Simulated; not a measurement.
Input (B3LYP-D3(BJ)/def2-TZVP):

Input:
```yaml
crystal:
  periodic: [false, false, false]
  atoms:
    - {symbol: C, position_ang: [-1.47973244, 0.22493422, 0.26101018]}
    - {symbol: C, position_ang: [-0.56098924, -1.01898800, 0.19789794]}
    - {symbol: C, position_ang: [0.66397560, -0.08284509, 0.24969577]}
    - {symbol: C, position_ang: [-0.28337810, 1.10566747, -0.16997662]}
    - {symbol: N, position_ang: [1.76012781, -0.36693443, -0.60188157]}
    - {symbol: H, position_ang: [-1.79594478, 0.44810131, 1.28030313]}
    - {symbol: H, position_ang: [-2.35483935, 0.23384940, -0.38659747]}
    - {symbol: H, position_ang: [-0.60627575, -1.51340643, -0.77285418]}
    - {symbol: H, position_ang: [-0.65838634, -1.76518574, 0.98554303]}
    - {symbol: H, position_ang: [0.99352857, 0.08912077, 1.28489338]}
    - {symbol: H, position_ang: [-0.12850974, 2.06102873, 0.32922673]}
    - {symbol: H, position_ang: [-0.25073914, 1.24936067, -1.24984252]}
    - {symbol: H, position_ang: [2.44101704, 0.39306058, -0.48926457]}
basis:
  gaussian:
    orbitals: def2-TZVP
hamiltonian:
  xc: b3lyp
  dispersion: d3bj
magnetization: {spin_polarized: true, initial_magnetization: 1}
phonons: {temperatures: {t_min: 298.15, t_max: 298.15, t_step: 100}}
```

Output:

```
Functional definition: B3LYP
integrals: 0.11 GiB planned
1227 factors; their error is unknown
mean field: 1.37 GiB planned
mean field evaluation 1: about -5756.8920 eV, gradient 4.9e1 eV
mean field evaluation 2: about -5745.4600 eV, gradient 6.9e1 eV
mean field evaluation 4: about -5768.2720 eV, gradient 4.0e0 eV
mean field evaluation 8: about -5768.3390 eV, gradient 1.1e-1 eV
mean field evaluation 16: about -5768.3005 eV, gradient 8.9e-3 eV
mean field -5768.30046629 eV, -211.9811322415 hartree, gradient 3.0e-5 eV, S^2 0.754264; 0 other end points of the search recorded, 0 dependent functions left out
the calculation of the forces begins
reference -5768.30073701 eV, -211.9811421903 hartree; 20, 19 occupied and 183, 184 virtual orbitals, 1227 factors
these checks for a lower state are left out or cut short: stability, starts, cluster_reference, orbital_swaps, neighbouring_geometries, increment
integrals: 0.11 GiB planned
1227 factors; their error is unknown
mean field: 1.37 GiB planned
mean field -5768.30025148 eV, -211.9811243477 hartree, gradient 3.2e-6 eV, S^2 0.754265; 0 other end points of the search recorded, 0 dependent functions left out
the calculation of the forces begins
reference -5768.30052231 eV, -211.9811343003 hartree; 20, 19 occupied and 183, 184 virtual orbitals, 1227 factors
these checks for a lower state are left out or cut short: stability, starts, cluster_reference, orbital_swaps, neighbouring_geometries, increment
integrals: 0.11 GiB planned
1227 factors; their error is unknown
mean field: 1.37 GiB planned
mean field evaluation 32: about -5768.2996 eV, gradient 5.0e-1 eV
mean field -5768.30033277 eV, -211.9811273350 hartree, gradient 3.2e-6 eV, S^2 0.754263; 0 other end points of the search recorded, 0 dependent functions left out
the calculation of the forces begins
reference -5768.30060339 eV, -211.9811372801 hartree; 20, 19 occupied and 183, 184 virtual orbitals, 1227 factors
these checks for a lower state are left out or cut short: stability, starts, cluster_reference, orbital_swaps, neighbouring_geometries, increment
integrals: 0.11 GiB planned
1227 factors; their error is unknown
mean field: 1.37 GiB planned
mean field -5768.30036700 eV, -211.9811285930 hartree, gradient 3.2e-6 eV, S^2 0.754265; 0 other end points of the search recorded, 0 dependent functions left out
the calculation of the forces begins
reference -5768.30063771 eV, -211.9811385413 hartree; 20, 19 occupied and 183, 184 virtual orbitals, 1227 factors
these checks for a lower state are left out or cut short: stability, starts, cluster_reference, orbital_swaps, neighbouring_geometries, increment
integrals: 0.11 GiB planned
1227 factors; their error is unknown
mean field: 1.37 GiB planned
mean field -5768.30035608 eV, -211.9811281916 hartree, gradient 3.2e-6 eV, S^2 0.754264; 0 other end points of the search recorded, 0 dependent functions left out
the calculation of the forces begins
reference -5768.30062682 eV, -211.9811381409 hartree; 20, 19 occupied and 183, 184 virtual orbitals, 1227 factors
these checks for a lower state are left out or cut short: stability, starts, cluster_reference, orbital_swaps, neighbouring_geometries, increment
integrals: 0.11 GiB planned
1227 factors; their error is unknown
mean field: 1.37 GiB planned
mean field -5768.30029160 eV, -211.9811258218 hartree, gradient 3.2e-6 eV, S^2 0.754265; 0 other end points of the search recorded, 0 dependent functions left out
the calculation of the forces begins
reference -5768.30056230 eV, -211.9811357701 hartree; 20, 19 occupied and 183, 184 virtual orbitals, 1227 factors
these checks for a lower state are left out or cut short: stability, starts, cluster_reference, orbital_swaps, neighbouring_geometries, increment
integrals: 0.11 GiB planned
[...]
mean field -5768.30043643 eV, -211.9811311443 hartree, gradient 3.2e-6 eV, S^2 0.754265; 0 other end points of the search recorded, 0 dependent functions left out
the calculation of the forces begins
reference -5768.30070717 eV, -211.9811410939 hartree; 20, 19 occupied and 183, 184 virtual orbitals, 1227 factors
these checks for a lower state are left out or cut short: stability, starts, cluster_reference, orbital_swaps, neighbouring_geometries, increment
integrals: 0.11 GiB planned
1227 factors; their error is unknown
mean field: 1.37 GiB planned
mean field evaluation 480: about -5768.2997 eV, gradient 5.0e-1 eV
mean field -5768.30042707 eV, -211.9811308005 hartree, gradient 3.2e-6 eV, S^2 0.754264; 0 other end points of the search recorded, 0 dependent functions left out
the calculation of the forces begins
reference -5768.30069777 eV, -211.9811407485 hartree; 20, 19 occupied and 183, 184 virtual orbitals, 1227 factors
these checks for a lower state are left out or cut short: stability, starts, cluster_reference, orbital_swaps, neighbouring_geometries, increment
integrals: 0.11 GiB planned
1227 factors; their error is unknown
mean field: 1.36 GiB planned
mean field -5768.30044592 eV, -211.9811314930 hartree, gradient 3.2e-6 eV, S^2 0.754265; 0 other end points of the search recorded, 0 dependent functions left out
the calculation of the forces begins
reference -5768.30071663 eV, -211.9811414416 hartree; 20, 19 occupied and 183, 184 virtual orbitals, 1227 factors
these checks for a lower state are left out or cut short: stability, starts, cluster_reference, orbital_swaps, neighbouring_geometries, increment
integrals: 0.11 GiB planned
1227 factors; their error is unknown
mean field: 1.37 GiB planned
mean field -5768.30045747 eV, -211.9811319176 hartree, gradient 3.2e-6 eV, S^2 0.754264; 0 other end points of the search recorded, 0 dependent functions left out
the calculation of the forces begins
reference -5768.30072820 eV, -211.9811418667 hartree; 20, 19 occupied and 183, 184 virtual orbitals, 1227 factors
these checks for a lower state are left out or cut short: stability, starts, cluster_reference, orbital_swaps, neighbouring_geometries, increment
integrals: 0.11 GiB planned
1227 factors; their error is unknown
mean field: 1.37 GiB planned
mean field -5768.30047842 eV, -211.9811326874 hartree, gradient 3.2e-6 eV, S^2 0.754264; 0 other end points of the search recorded, 0 dependent functions left out
the calculation of the forces begins
reference -5768.30074915 eV, -211.9811426367 hartree; 20, 19 occupied and 183, 184 virtual orbitals, 1227 factors
these checks for a lower state are left out or cut short: stability, starts, cluster_reference, orbital_swaps, neighbouring_geometries, increment
integrals: 0.11 GiB planned
1227 factors; their error is unknown
mean field: 1.37 GiB planned
mean field evaluation 512: about -5768.3004 eV, gradient 3.2e-6 eV
mean field -5768.30042086 eV, -211.9811305723 hartree, gradient 3.2e-6 eV, S^2 0.754265; 0 other end points of the search recorded, 0 dependent functions left out
the calculation of the forces begins
reference -5768.30069157 eV, -211.9811405207 hartree; 20, 19 occupied and 183, 184 virtual orbitals, 1227 factors
these checks for a lower state are left out or cut short: stability, starts, cluster_reference, orbital_swaps, neighbouring_geometries, increment
integrals: 0.11 GiB planned
1227 factors; their error is unknown
mean field: 1.37 GiB planned
mean field -5768.30034043 eV, -211.9811276165 hartree, gradient 3.2e-6 eV, S^2 0.754264; 0 other end points of the search recorded, 0 dependent functions left out
the calculation of the forces begins
reference -5768.30061111 eV, -211.9811375636 hartree; 20, 19 occupied and 183, 184 virtual orbitals, 1227 factors
these checks for a lower state are left out or cut short: stability, starts, cluster_reference, orbital_swaps, neighbouring_geometries, increment
integrals: 0.11 GiB planned
1227 factors; their error is unknown
mean field: 1.37 GiB planned
mean field -5768.30039010 eV, -211.9811294416 hartree, gradient 3.2e-6 eV, S^2 0.754264; 0 other end points of the search recorded, 0 dependent functions left out
the calculation of the forces begins
reference -5768.30066087 eV, -211.9811393922 hartree; 20, 19 occupied and 183, 184 virtual orbitals, 1227 factors
these checks for a lower state are left out or cut short: stability, starts, cluster_reference, orbital_swaps, neighbouring_geometries, increment
integrals: 0.11 GiB planned
1227 factors; their error is unknown
mean field: 1.37 GiB planned
mean field -5768.30044392 eV, -211.9811314194 hartree, gradient 3.1e-6 eV, S^2 0.754269; 0 other end points of the search recorded, 0 dependent functions left out
the calculation of the forces begins
reference -5768.30071471 eV, -211.9811413708 hartree; 20, 19 occupied and 183, 184 virtual orbitals, 1227 factors
these checks for a lower state are left out or cut short: stability, starts, cluster_reference, orbital_swaps, neighbouring_geometries, increment
integrals: 0.11 GiB planned
1227 factors; their error is unknown
mean field: 1.37 GiB planned
mean field -5768.30036444 eV, -211.9811284986 hartree, gradient 3.3e-6 eV, S^2 0.754260; 0 other end points of the search recorded, 0 dependent functions left out
the calculation of the forces begins
reference -5768.30063509 eV, -211.9811384449 hartree; 20, 19 occupied and 183, 184 virtual orbitals, 1227 factors
these checks for a lower state are left out or cut short: stability, starts, cluster_reference, orbital_swaps, neighbouring_geometries, increment
integrals: 0.11 GiB planned
1227 factors; their error is unknown
mean field: 1.37 GiB planned
mean field evaluation 544: about -5768.3004 eV, gradient 6.0e-4 eV
mean field -5768.30039999 eV, -211.9811298052 hartree, gradient 3.3e-6 eV, S^2 0.754268; 0 other end points of the search recorded, 0 dependent functions left out
the calculation of the forces begins
reference -5768.30067075 eV, -211.9811397553 hartree; 20, 19 occupied and 183, 184 virtual orbitals, 1227 factors
these checks for a lower state are left out or cut short: stability, starts, cluster_reference, orbital_swaps, neighbouring_geometries, increment
integrals: 0.11 GiB planned
1227 factors; their error is unknown
mean field: 1.37 GiB planned
mean field -5768.30039682 eV, -211.9811296888 hartree, gradient 3.1e-6 eV, S^2 0.754261; 0 other end points of the search recorded, 0 dependent functions left out
the calculation of the forces begins
reference -5768.30066751 eV, -211.9811396364 hartree; 20, 19 occupied and 183, 184 virtual orbitals, 1227 factors
these checks for a lower state are left out or cut short: stability, starts, cluster_reference, orbital_swaps, neighbouring_geometries, increment
integrals: 0.11 GiB planned
1227 factors; their error is unknown
mean field: 1.37 GiB planned
mean field -5768.30045077 eV, -211.9811316713 hartree, gradient 3.1e-6 eV, S^2 0.754266; 0 other end points of the search recorded, 0 dependent functions left out
the calculation of the forces begins
reference -5768.30072149 eV, -211.9811416202 hartree; 20, 19 occupied and 183, 184 virtual orbitals, 1227 factors
these checks for a lower state are left out or cut short: stability, starts, cluster_reference, orbital_swaps, neighbouring_geometries, increment
integrals: 0.11 GiB planned
1227 factors; their error is unknown
mean field: 1.37 GiB planned
mean field -5768.30046456 eV, -211.9811321780 hartree, gradient 3.3e-6 eV, S^2 0.754263; 0 other end points of the search recorded, 0 dependent functions left out
the calculation of the forces begins
reference -5768.30073528 eV, -211.9811421268 hartree; 20, 19 occupied and 183, 184 virtual orbitals, 1227 factors
Total energy: -5768.74013501 eV, -211.9972897689 hartree
Atom 0 at    -1.479732     0.224934     0.261010 Å, force     0.000341    -0.000114    -0.000770 eV/Å
Atom 1 at    -0.560989    -1.018988     0.197898 Å, force    -0.000252     0.000043     0.000346 eV/Å
Atom 2 at     0.663976    -0.082845     0.249696 Å, force    -0.000469     0.000338     0.000517 eV/Å
Atom 3 at    -0.283378     1.105667    -0.169977 Å, force    -0.000076     0.000211    -0.000502 eV/Å
Atom 4 at     1.760128    -0.366934    -0.601882 Å, force     0.000114    -0.000598    -0.000582 eV/Å
Atom 5 at    -1.795945     0.448101     1.280303 Å, force     0.000127    -0.000021     0.000450 eV/Å
Atom 6 at    -2.354839     0.233849    -0.386597 Å, force    -0.000342     0.000131    -0.000012 eV/Å
Atom 7 at    -0.606276    -1.513406    -0.772854 Å, force     0.000169     0.000078     0.000002 eV/Å
Atom 8 at    -0.658386    -1.765186     0.985543 Å, force    -0.000099    -0.000250     0.000043 eV/Å
Atom 9 at     0.993529     0.089121     1.284893 Å, force     0.000297    -0.000069     0.000025 eV/Å
Atom 10 at    -0.128510     2.061029     0.329227 Å, force    -0.000048    -0.000099     0.000222 eV/Å
Atom 11 at    -0.250739     1.249361    -1.249843 Å, force    -0.000011    -0.000096     0.000014 eV/Å
Atom 12 at     2.441017     0.393061    -0.489265 Å, force     0.000249     0.000444     0.000246 eV/Å
Dipole moment:    -0.127186     0.304821     0.240576 e Å
Vibrations: 151.87 250.79 353.04 440.04 613.47 764.15 784.97 866.75 921.12 930.59 972.73 983.39 1061.00 1115.99 1186.96 1197.40 1217.73 1252.70 1262.67 1266.65 1271.61 1387.55 1477.56 1488.23 1508.87 2955.48 3060.28 3061.28 3065.43 3101.86 3114.35 3125.03 3364.15 cm⁻¹, zero-point energy 3.073301 eV
```

It need not be the lowest isomer of its formula.
